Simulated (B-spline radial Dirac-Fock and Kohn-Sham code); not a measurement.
The computed values come from a radial B-spline solver: Dirac-Fock energy differences between relaxed states, corrected for Breit and QED terms. Free atoms and ions in their tabulated ground configurations, energies from the vacuum level.

Question: Order these levels by binding energy, lowest first.
A. K⁵⁺ 2s
B. Md⁶⁺ 5p1/2
C. No⁷⁺ 5p1/2
D. Fr²⁺ 4p3/2
E. Tc 3s
F. Te³⁺ 3p1/2

Answer: A (477.6 eV), B (489.7 eV), C (530.8 eV), E (560.0 eV), D (865.2 eV), F (915.6 eV).
